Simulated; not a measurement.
Reactions of CH$_{7}$N$_{2}$Sc (`[CH3][Sc]([NH2])[NH2]`).

Isolated molecules relaxed with PBE0-D4/def2-TZVP; ΔE leaves out vibrations. CCSD(T)/CBS is the MP2 limit (def2-TZVPP, def2-QZVPP) plus CCSD(T) − MP2 in def2-TZVPP, frozen cores. This one scheme is used for every species. Functionals use def2-TZVPP. def2 core potentials past Kr. For In, Nb, Sc outer-core shells are correlated without core-valence functions, which leaves a few kJ/mol of doubt a bond. Scalar relativity is left out up to krypton. Each species was taken in one conformer, which may not be the lowest.

```tsv
reaction	ωB97X-V (kJ/mol)
`[CH3][Sc]([NH2])[NH2]` + `[F][In]([SH])[O][SiH3]` → `[CH3][Sc]([NH2])[O][SiH3]` + `[NH2][In]([F])[SH]`	-74
`[CH3][Sc]([NH2])[NH2]` + `[NH2][Al]([SH])[SH]` → `[NH2][Sc]([NH2])[NH2]` + `[CH3][Al]([SH])[SH]`	-36
`[CH3][Sc]([NH2])[NH2]` + `C[SiH](C)[AlH][Cl]` → `[CH3][Sc]([CH3])[NH2]` + `C[SiH](N)[AlH][Cl]`	79
`[CH3][Sc]([NH2])[NH2]` + `[F][Nb]([F])(=[S])[Cl]` → `[NH2][Sc]([NH2])[F]` + `[CH3][Nb]([F])(=[S])[Cl]`	-87
`[CH3][Sc]([NH2])[NH2]` + `CC(C)C(C)O` → `[NH2][Sc]([NH2])[OH]` + `CC(C)C(C)C`	-221
`[CH3][Sc]([NH2])[NH2]` + `C[N](C)[ZnH]` → `C[N](C)[Sc]([NH2])[NH2]` + `[CH3][ZnH]`	-92
```

Question: Give the CCSD(T)/CBS values in the same order. (Best estimate.)

Answer: the program gave: -76, -34, 77, -90, -225, -93 kJ/mol.

Largest T1 diagnostic: 0.023, for `[F][Nb]([F])(=[S])[Cl]`.

Wall times of runs on species here (5 to 20 atoms): PBE0-D4/def2-TZVPP single point (19 runs), 1 to 7.5 s each on 2 to 4 threads, plus one NVIDIA H100 GPU for 4 of the runs; PBE0-D4/def2-TZVP vibrational analysis (13 runs), 20 s to 4.5 min each on 2 to 4 threads, plus one NVIDIA H100 GPU for 2 of the runs. They ran on various AMD EPYC and Arm Neoverse processors (where recorded). Some hosts and some GPUs were shared, and the program was a development build.
